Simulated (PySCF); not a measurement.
PySCF input for pyridine-4-carbonitrile (C6H4N2), SMILES N#Cc1ccncc1, PBE/def2-TZVP. The structure is a stationary point at TPSSh-D3(BJ)/def2-SVP.

```python
import numpy as np
from pyscf import gto, scf, dft, lo
from pyscf.data import radii

mol = gto.M(
    atom='''
    N     0.00000000   -0.00000000    3.20316389
    C    -0.00000000   -0.00000000    2.03872822
    C    -0.00000000   -0.00000000    0.60331367
    C    -0.00000000   -1.20870018   -0.11427065
    C     0.00000000   -1.14528982   -1.50968436
    N     0.00000000    0.00000000   -2.20049783
    C    -0.00000000    1.14528982   -1.50968435
    C    -0.00000000    1.20870018   -0.11427064
    H    -0.00000001   -2.16693611    0.40663368
    H     0.00000000   -2.06871740   -2.09836058
    H     0.00000001    2.06871740   -2.09836056
    H    -0.00000000    2.16693611    0.40663368
    ''',
    basis='def2-TZVP',
    charge=0,
    spin=0,
    symmetry=True,
    max_memory=1600,
    verbose=4,
)
mf = dft.RKS(mol, xc='pbe').density_fit(auxbasis='def2-universal-jkfit')
mf.grids.level = 3
mf.conv_tol = 1e-10
mf.max_cycle = 100
mf.kernel()
mf.analyze()

# [left out here: the lines that compute and print the populations, bond orders and multipoles]
```

Log of the run:

```
PySCF version 2.14.0

[INPUT] verbose = 4
[INPUT] num. atoms = 12
[INPUT] num. electrons = 54
[INPUT] charge = 0
[INPUT] spin (= nelec alpha-beta = 2S) = 0
[INPUT] symmetry True subgroup None
[INPUT] Mole.unit = angstrom
[INPUT] Symbol           X                Y                Z      unit          X                Y                Z       unit  Magmom
[INPUT]  1 N      0.000000000000   0.000000000000   3.203163890000 AA    0.000000000000   0.000000000000   6.053102484196 Bohr   0.0
[INPUT]  2 C      0.000000000000   0.000000000000   2.038728220000 AA    0.000000000000   0.000000000000   3.852637978222 Bohr   0.0
[INPUT]  3 C      0.000000000000   0.000000000000   0.603313670000 AA    0.000000000000   0.000000000000   1.140097603506 Bohr   0.0
[INPUT]  4 C      0.000000000000  -1.208700180000  -0.114270650000 AA    0.000000000000  -2.284112306912  -0.215940232576 Bohr   0.0
[INPUT]  5 C      0.000000000000  -1.145289820000  -1.509684360000 AA    0.000000000000  -2.164284093052  -2.852889974939 Bohr   0.0
[INPUT]  6 N      0.000000000000   0.000000000000  -2.200497830000 AA    0.000000000000   0.000000000000  -4.158338236400 Bohr   0.0
[INPUT]  7 C      0.000000000000   1.145289820000  -1.509684350000 AA    0.000000000000   2.164284093052  -2.852889956042 Bohr   0.0
[INPUT]  8 C      0.000000000000   1.208700180000  -0.114270640000 AA    0.000000000000   2.284112306912  -0.215940213679 Bohr   0.0
[INPUT]  9 H     -0.000000010000  -2.166936110000   0.406633680000 AA   -0.000000018897  -4.094915777330   0.768426288224 Bohr   0.0
[INPUT] 10 H      0.000000000000  -2.068717400000  -2.098360580000 AA    0.000000000000  -3.909309315122  -3.965326806783 Bohr   0.0
[INPUT] 11 H      0.000000010000   2.068717400000  -2.098360560000 AA    0.000000018897   3.909309315122  -3.965326768989 Bohr   0.0
[INPUT] 12 H      0.000000000000   2.166936110000   0.406633680000 AA    0.000000000000   4.094915777330   0.768426288224 Bohr   0.0

nuclear repulsion = 301.449275324664
[...]
pop of  0 N 4f+0          0.00100
pop of  0 N 4f+1          0.00010
pop of  0 N 4f+2          0.00000
pop of  0 N 4f+3          0.00000
pop of  1 C 1s            1.99984
pop of  1 C 2s            0.93632
pop of  1 C 3s            0.01061
pop of  1 C 4s            0.00087
pop of  1 C 5s            0.00020
pop of  1 C 2px           0.96319
pop of  1 C 2py           0.94827
pop of  1 C 2pz           1.01065
pop of  1 C 3px           0.00097
pop of  1 C 3py           0.00323
pop of  1 C 3pz           0.01516
pop of  1 C 4px           0.00005
pop of  1 C 4py           0.00035
pop of  1 C 4pz           0.00094
pop of  1 C 3dxy          0.00012
pop of  1 C 3dyz          0.00089
pop of  1 C 3dz^2         0.00264
pop of  1 C 3dxz          0.00145
pop of  1 C 3dx2-y2       0.00005
pop of  1 C 4dxy          0.00003
pop of  1 C 4dyz          0.00064
pop of  1 C 4dz^2         0.00013
pop of  1 C 4dxz          0.00030
pop of  1 C 4dx2-y2       0.00002
pop of  1 C 4f-3          0.00000
pop of  1 C 4f-2          0.00002
pop of  1 C 4f-1          0.00086
pop of  1 C 4f+0          0.00385
pop of  1 C 4f+1          0.00097
pop of  1 C 4f+2          0.00001
pop of  1 C 4f+3          0.00000
pop of  2 C 1s            1.99985
pop of  2 C 2s            0.93006
pop of  2 C 3s            0.00423
pop of  2 C 4s            0.00099
pop of  2 C 5s            0.00018
pop of  2 C 2px           1.00173
pop of  2 C 2py           1.04764
pop of  2 C 2pz           0.99231
pop of  2 C 3px           0.00112
pop of  2 C 3py           0.00446
pop of  2 C 3pz           0.00420
pop of  2 C 4px           0.00008
pop of  2 C 4py           0.00045
pop of  2 C 4pz           0.00250
pop of  2 C 3dxy          0.00068
pop of  2 C 3dyz          0.00066
pop of  2 C 3dz^2         0.00138
pop of  2 C 3dxz          0.00035
pop of  2 C 3dx2-y2       0.00168
pop of  2 C 4dxy          0.00005
pop of  2 C 4dyz          0.00044
pop of  2 C 4dz^2         0.00062
pop of  2 C 4dxz          0.00012
pop of  2 C 4dx2-y2       0.00031
pop of  2 C 4f-3          0.00051
pop of  2 C 4f-2          0.00001
pop of  2 C 4f-1          0.00015
pop of  2 C 4f+0          0.00074
pop of  2 C 4f+1          0.00028
pop of  2 C 4f+2          0.00071
pop of  2 C 4f+3          0.00027
pop of  3 C 1s            1.99985
pop of  3 C 2s            0.99473
pop of  3 C 3s            0.00386
pop of  3 C 4s            0.00050
pop of  3 C 5s            0.00008
pop of  3 C 2px           0.98021
pop of  3 C 2py           1.07143
pop of  3 C 2pz           1.04948
pop of  3 C 3px           0.00162
pop of  3 C 3py           0.00436
pop of  3 C 3pz           0.00501
pop of  3 C 4px           0.00007
pop of  3 C 4py           0.00097
pop of  3 C 4pz           0.00080
pop of  3 C 3dxy          0.00044
pop of  3 C 3dyz          0.00109
pop of  3 C 3dz^2         0.00147
pop of  3 C 3dxz          0.00031
pop of  3 C 3dx2-y2       0.00187
pop of  3 C 4dxy          0.00010
pop of  3 C 4dyz          0.00058
pop of  3 C 4dz^2         0.00041
pop of  3 C 4dxz          0.00008
pop of  3 C 4dx2-y2       0.00020
pop of  3 C 4f-3          0.00050
pop of  3 C 4f-2          0.00003
pop of  3 C 4f-1          0.00018
pop of  3 C 4f+0          0.00086
pop of  3 C 4f+1          0.00017
pop of  3 C 4f+2          0.00063
pop of  3 C 4f+3          0.00018
pop of  4 C 1s            1.99985
pop of  4 C 2s            0.97818
pop of  4 C 3s            0.00512
pop of  4 C 4s            0.00096
pop of  4 C 5s            0.00015
pop of  4 C 2px           0.94682
pop of  4 C 2py           1.01790
pop of  4 C 2pz           1.01588
pop of  4 C 3px           0.00104
pop of  4 C 3py           0.00643
pop of  4 C 3pz           0.00979
pop of  4 C 4px           0.00010
pop of  4 C 4py           0.00110
pop of  4 C 4pz           0.00071
pop of  4 C 3dxy          0.00124
pop of  4 C 3dyz          0.00129
pop of  4 C 3dz^2         0.00275
pop of  4 C 3dxz          0.00069
pop of  4 C 3dx2-y2       0.00235
pop of  4 C 4dxy          0.00004
pop of  4 C 4dyz          0.00083
pop of  4 C 4dz^2         0.00023
pop of  4 C 4dxz          0.00006
pop of  4 C 4dx2-y2       0.00007
pop of  4 C 4f-3          0.00060
pop of  4 C 4f-2          0.00003
pop of  4 C 4f-1          0.00018
pop of  4 C 4f+0          0.00074
pop of  4 C 4f+1          0.00010
pop of  4 C 4f+2          0.00073
pop of  4 C 4f+3          0.00025
pop of  5 N 1s            1.99989
pop of  5 N 2s            1.38972
pop of  5 N 3s            0.00999
pop of  5 N 4s            0.00045
pop of  5 N 5s            0.00003
pop of  5 N 2px           1.09501
pop of  5 N 2py           1.09639
pop of  5 N 2pz           1.59807
pop of  5 N 3px           0.00093
pop of  5 N 3py           0.00589
pop of  5 N 3pz           0.00964
pop of  5 N 4px           0.00004
pop of  5 N 4py           0.00026
pop of  5 N 4pz           0.00067
pop of  5 N 3dxy          0.00029
pop of  5 N 3dyz          0.00400
pop of  5 N 3dz^2         0.00242
pop of  5 N 3dxz          0.00239
pop of  5 N 3dx2-y2       0.00235
pop of  5 N 4dxy          0.00006
pop of  5 N 4dyz          0.00021
pop of  5 N 4dz^2         0.00013
pop of  5 N 4dxz          0.00005
pop of  5 N 4dx2-y2       0.00032
pop of  5 N 4f-3          0.00029
pop of  5 N 4f-2          0.00000
pop of  5 N 4f-1          0.00007
pop of  5 N 4f+0          0.00021
pop of  5 N 4f+1          0.00001
pop of  5 N 4f+2          0.00080
pop of  5 N 4f+3          0.00017
pop of  6 C 1s            1.99985
pop of  6 C 2s            0.97818
pop of  6 C 3s            0.00512
pop of  6 C 4s            0.00096
pop of  6 C 5s            0.00015
pop of  6 C 2px           0.94682
pop of  6 C 2py           1.01790
pop of  6 C 2pz           1.01588
pop of  6 C 3px           0.00104
pop of  6 C 3py           0.00643
pop of  6 C 3pz           0.00979
pop of  6 C 4px           0.00010
pop of  6 C 4py           0.00110
pop of  6 C 4pz           0.00071
pop of  6 C 3dxy          0.00124
pop of  6 C 3dyz          0.00129
pop of  6 C 3dz^2         0.00275
pop of  6 C 3dxz          0.00069
pop of  6 C 3dx2-y2       0.00235
pop of  6 C 4dxy          0.00004
pop of  6 C 4dyz          0.00083
pop of  6 C 4dz^2         0.00023
pop of  6 C 4dxz          0.00006
pop of  6 C 4dx2-y2       0.00007
pop of  6 C 4f-3          0.00060
pop of  6 C 4f-2          0.00003
pop of  6 C 4f-1          0.00018
pop of  6 C 4f+0          0.00074
pop of  6 C 4f+1          0.00010
pop of  6 C 4f+2          0.00073
pop of  6 C 4f+3          0.00025
pop of  7 C 1s            1.99985
pop of  7 C 2s            0.99473
pop of  7 C 3s            0.00386
pop of  7 C 4s            0.00050
pop of  7 C 5s            0.00008
pop of  7 C 2px           0.98021
pop of  7 C 2py           1.07143
pop of  7 C 2pz           1.04948
pop of  7 C 3px           0.00162
pop of  7 C 3py           0.00436
pop of  7 C 3pz           0.00501
pop of  7 C 4px           0.00007
pop of  7 C 4py           0.00097
pop of  7 C 4pz           0.00080
pop of  7 C 3dxy          0.00044
pop of  7 C 3dyz          0.00109
pop of  7 C 3dz^2         0.00147
pop of  7 C 3dxz          0.00031
pop of  7 C 3dx2-y2       0.00187
pop of  7 C 4dxy          0.00010
pop of  7 C 4dyz          0.00058
pop of  7 C 4dz^2         0.00041
pop of  7 C 4dxz          0.00008
pop of  7 C 4dx2-y2       0.00020
pop of  7 C 4f-3          0.00050
pop of  7 C 4f-2          0.00003
pop of  7 C 4f-1          0.00018
pop of  7 C 4f+0          0.00086
pop of  7 C 4f+1          0.00017
pop of  7 C 4f+2          0.00063
pop of  7 C 4f+3          0.00018
pop of  8 H 1s            0.84765
pop of  8 H 2s            0.00542
pop of  8 H 3s            0.00309
pop of  8 H 2px           0.00019
pop of  8 H 2py           0.00058
pop of  8 H 2pz           0.00021
pop of  9 H 1s            0.85717
pop of  9 H 2s            0.00580
pop of  9 H 3s            0.00313
pop of  9 H 2px           0.00014
pop of  9 H 2py           0.00051
pop of  9 H 2pz           0.00047
pop of  10 H 1s           0.85717
pop of  10 H 2s           0.00580
pop of  10 H 3s           0.00313
pop of  10 H 2px          0.00014
pop of  10 H 2py          0.00051
pop of  10 H 2pz          0.00047
pop of  11 H 1s           0.84765
pop of  11 H 2s           0.00542
pop of  11 H 3s           0.00309
pop of  11 H 2px          0.00019
pop of  11 H 2py          0.00058
pop of  11 H 2pz          0.00021
 [note: PySCF takes these on meta-Lowdin orbitals]
 ** Mulliken atomic charges  **
charge of    0N =     -0.19256
charge of    1C =      0.09738
charge of    2C =      0.00122
charge of    3C =     -0.12206
charge of    4C =      0.00376
charge of    5N =     -0.22075
charge of    6C =      0.00376
charge of    7C =     -0.12206
charge of    8H =      0.14287
charge of    9H =      0.13278
charge of   10H =      0.13278
charge of   11H =      0.14287
Dipole moment(X, Y, Z, Debye): -0.00000, -0.00000, -2.06823
Mulliken charges [ 0.077  -0.297   0.2109 -0.1249 -0.0635 -0.1374 -0.0635 -0.1249  0.1359
  0.1257  0.1257  0.1359] spin [0. 0. 0. 0. 0. 0. 0. 0. 0. 0. 0. 0.]
lowdin charges [ 0.0911 -0.1495 -0.1377 -0.0848 -0.1966  0.1519 -0.1966 -0.0848  0.159
  0.1446  0.1446  0.159 ] spin [0. 0. 0. 0. 0. 0. 0. 0. 0. 0. 0. 0.]
meta_lowdin charges [-0.1926  0.0974  0.0012 -0.1221  0.0038 -0.2207  0.0038 -0.1221  0.1429
  0.1328  0.1328  0.1429] spin [0. 0. 0. 0. 0. 0. 0. 0. 0. 0. 0. 0.]
IAO charges [-0.2153  0.1337 -0.0159 -0.1562 -0.0078 -0.251  -0.0078 -0.1562  0.1745
  0.1638  0.1638  0.1745] spin [0. 0. 0. 0. 0. 0. 0. 0. 0. 0. 0. 0.]
bond order N1-C2: Mayer 3.076, Wiberg (Lowdin) 3.259
bond order N1-C3: Mayer 0.005, Wiberg (Lowdin) 0.240
bond order C2-C3: Mayer 0.934, Wiberg (Lowdin) 1.250
bond order C2-C4: Mayer 0.020, Wiberg (Lowdin) 0.209
bond order C3-C4: Mayer 1.364, Wiberg (Lowdin) 1.441
bond order C3-C5: Mayer 0.044, Wiberg (Lowdin) 0.245
bond order C4-C5: Mayer 1.416, Wiberg (Lowdin) 1.593
bond order C4-N6: Mayer 0.021, Wiberg (Lowdin) 0.197
bond order C5-N6: Mayer 1.505, Wiberg (Lowdin) 1.782
bond order C3-C7: Mayer 0.044, Wiberg (Lowdin) 0.245
bond order C4-C7: Mayer 0.087, Wiberg (Lowdin) 0.125
bond order C5-C7: Mayer 0.047, Wiberg (Lowdin) 0.305
bond order N6-C7: Mayer 1.505, Wiberg (Lowdin) 1.782
bond order C2-C8: Mayer 0.020, Wiberg (Lowdin) 0.209
bond order C3-C8: Mayer 1.364, Wiberg (Lowdin) 1.441
bond order C4-C8: Mayer 0.003, Wiberg (Lowdin) 0.222
bond order C5-C8: Mayer 0.087, Wiberg (Lowdin) 0.125
bond order N6-C8: Mayer 0.021, Wiberg (Lowdin) 0.197
bond order C7-C8: Mayer 1.416, Wiberg (Lowdin) 1.593
bond order C4-H9: Mayer 0.945, Wiberg (Lowdin) 0.819
bond order C5-H10: Mayer 0.963, Wiberg (Lowdin) 0.842
bond order C7-H11: Mayer 0.963, Wiberg (Lowdin) 0.842
bond order C8-H12: Mayer 0.945, Wiberg (Lowdin) 0.819
dipole / D [-0.     -0.     -2.0682] traceless quadrupole (Buckingham) / D A [[  3.3167   0.      -0.    ]
 [  0.      17.7682   0.    ]
 [ -0.       0.     -21.0849]]
ESP charges [-0.3994  0.2289  0.5668 -0.709   0.5999 -0.7065  0.5999 -0.709   0.2453
  0.019   0.019   0.2453]
```

Self-consistency was reached.

Cost: about 40 core-seconds (a rough figure).
